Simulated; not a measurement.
Reaction R1 → P1 + P2, each structure at its B3LYP-D3(BJ)/def2-SVP stationary point, reached from a drawn start (curvature not checked).
R1, F6Ir (SMILES [F][Ir]([F])([F])([F])([F])[F]) (charge 0, multiplicity 4):
| atom | x (Å) | y (Å) | z (Å) |
|---|---|---|---|
| Ir | 0.0000 | 0.0000 | 0.0000 |
| F | -0.1082 | 1.7374 | -0.6392 |
| F | 1.7887 | 0.2632 | 0.4126 |
| F | 0.1083 | -1.7374 | 0.6390 |
| F | -0.4772 | 0.5924 | 1.6912 |
| F | -1.7887 | -0.2632 | -0.4123 |
| F | 0.4771 | -0.5923 | -1.6912 |
P1, F5Ir (SMILES [F][Ir]([F])([F])([F])[F]) (charge 0, multiplicity 3):
```xyz
6

Ir    -0.1329    -0.1193     0.0929
F     -0.4552    -1.2925    -1.3018
F      1.2464    -1.2573     0.7215
F     -0.1628     0.7374     1.7334
F      1.0851     0.9741    -0.7582
F     -1.5806     0.9576    -0.4877
```
P2: F atom, charge 0, multiplicity 2.

P less R. No zero-point or thermal terms; open shells are unrestricted; no spin–orbit coupling. The spin states of the d-block species are the ones drawn and need not be the lowest.

Correlated levels freeze the cores.

The values were computed with an electronic-structure code (Gaussian basis) for Hartree–Fock, density functionals and correlated methods. No computed number here is a measurement. Elements past Kr take the def2 small-core potentials, without spin–orbit coupling.

```csv
level,reaction energy (kcal/mol)
SVWN5/def2-TZVPP,121.15
PBE/def2-TZVPP,97.34
BLYP/def2-TZVPP,90.77
wB97M-V/def2-TZVPP,75.08
MP2/def2-SVP,89.18
SCS-MP2/def2-SVP,77.62
SCS-MP2/def2-QZVPP,77.71
CCSD(T)/def2-SVP,66.44
CCSD(T)/def2-TZVPP,[?]
```

Q: Complete the blanks.

A: 
- CCSD(T)/def2-TZVPP, reaction energy (kcal/mol): 73.06

The program is a quantum-chemistry and plane-wave code.
